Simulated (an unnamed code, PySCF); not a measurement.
System: (dimethylsilylamino)silylmethane, C$_{3}$H$_{13}$NSi$_{2}$, charge 0, multiplicity 1. SMILES: C[SiH2]N[SiH](C)C
Geometry: optimised at B3LYP-D3(BJ)/def2-TZVP (unnamed code).

Wanted: atomisation energy, in kcal/mol. Set-up: UHF or UKS for open shells; non-relativistic; atomisation electronic, to ground-state atoms; valence correlation only; dispersion terms only where a functional's name holds one; spin-orbit terms left out. CBS marks a two-point X^-3 extrapolation of the correlation energy; Hartree-Fock from the larger set. [CCSD(T)-MP2]/basis is that difference in the basis named. Ab initio and DFT rows: single points at B3LYP-D3(BJ) geometries (unnamed code).

```tsv
species	coefficient	E at BP86/def2-SVP (PySCF), Eh	E at PBE/def2-TZVPD (unnamed code), Eh
C[SiH2]N[SiH](C)C	-1	-755.68608	-755.49746
C atom	+3	-37.80175	-37.79605
H atom	+13	-0.49913	-0.49962
N atom	+1	-54.52739	-54.53224
Si atom	+2	-289.29781	-289.22297
```

Coupled cluster (unnamed code) is a level with limits of its own, used here on species with T1 under 0.025 (0.045 for open shells) and stable references: RI-MP2/CBS(aug-cc-pV(T+d)Z,aug-cc-pV(Q+d)Z)+[CCSD(T)-MP2]/aug-cc-pV(T+d)Z. Value to compare with, RI-MP2/CBS(aug-cc-pV(T+d)Z,aug-cc-pV(Q+d)Z)+[CCSD(T)-MP2]/aug-cc-pV(T+d)Z (unnamed code): 1660.6 kcal/mol. 1 Eh = 627.5095 kcal/mol.

### Question
Work the quantity out at each level, and compare with RI-MP2/CBS(aug-cc-pV(T+d)Z,aug-cc-pV(Q+d)Z)+[CCSD(T)-MP2]/aug-cc-pV(T+d)Z (unnamed code).

### Answer

- BP86/def2-SVP: the sum of coefficient times E is 2.66913 Eh, or 1674.90 kcal/mol. Result: 1674.9 kcal/mol. Its difference against RI-MP2/CBS(aug-cc-pV(T+d)Z,aug-cc-pV(Q+d)Z)+[CCSD(T)-MP2]/aug-cc-pV(T+d)Z (unnamed code) is 14.3 kcal/mol.
- PBE/def2-TZVPD: the sum of coefficient times E is 2.63607 Eh, or 1654.16 kcal/mol. Result: 1654.2 kcal/mol. Its difference against RI-MP2/CBS(aug-cc-pV(T+d)Z,aug-cc-pV(Q+d)Z)+[CCSD(T)-MP2]/aug-cc-pV(T+d)Z (unnamed code) is -6.4 kcal/mol.
